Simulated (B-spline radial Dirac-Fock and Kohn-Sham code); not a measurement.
## Energy-loss ionisation edge M2 of Ac

System: the free actinium atom, [Rn] 6d1 7s2. Method: the first Born approximation with generalised oscillator strengths from a Dirac-Hartree-Slater potential (longitudinal and transverse terms; continuum final states only, so no white lines or fine structure). Computed with a B-spline atomic structure program. The edge is taken at 4656.0 eV (tabulated value).

Input of the calculation (task.json; shells as n, l, electrons):

```json
{"items": [{
  "Z": 89,
  "q": 0,
  "cfg": [[1, 0, 2], [2, 0, 2], [2, 1, 6], [3, 0, 2], [3, 1, 6], [3, 2, 10], [4, 0, 2], [4, 1, 6], [4, 2, 10], [4, 3, 14], [5, 0, 2], [5, 1, 6], [5, 2, 10], [6, 0, 2], [6, 1, 6], [6, 2, 1], [7, 0, 2]],
  "A": 227,
  "rrms": 5.6697,
  "do": "eels",
  "beams": [[60, 5], [60, 20], [80, 5], [80, 10], [100, 10], [100, 20], [120, 50], [120, 100], [200, 5], [200, 10], [200, 20], [200, 50], [300, 10], [300, 20]],
  "edges": {"M2": 4656.0}
}]}
```

Launch: `python xray2_run.py task.json out`

Partial cross sections σ(β, Δ) in barn, integrated over a window Δ above the edge and up to the collection semi-angle β, for parallel illumination:

```csv
E₀ (kV),β (mrad),Δ = 25 eV,Δ = 50 eV,Δ = 100 eV,Δ = 200 eV,Δ = 300 eV
60,5,0.0198,0.0397,0.0781,0.150,0.216
60,20,0.291,0.584,1.15,2.21,3.19
80,5,0.0271,0.0541,0.106,0.204,0.294
80,10,0.105,0.210,0.413,0.794,1.14
100,10,0.132,0.264,0.519,0.998,1.44
100,20,0.453,0.906,1.79,3.44,4.97
120,50,1.62,3.28,6.50,12.6,18.3
120,100,?,?,?,?,?
200,5,0.0753,0.150,0.294,0.567,0.817
200,10,0.269,0.535,1.05,2.03,2.94
200,20,0.732,1.46,2.89,5.60,8.13
200,50,1.74,3.53,7.01,13.6,19.8
300,10,0.407,0.811,1.60,3.09,4.48
300,20,0.912,1.83,3.61,7.02,10.2
```

Q: Give the row for 120 kV and 100 mrad.

A: 2.86 b for 25 eV, 5.85 b for 50 eV, 11.6 b for 100 eV, 22.6 b for 200 eV, 33.0 b for 300 eV.
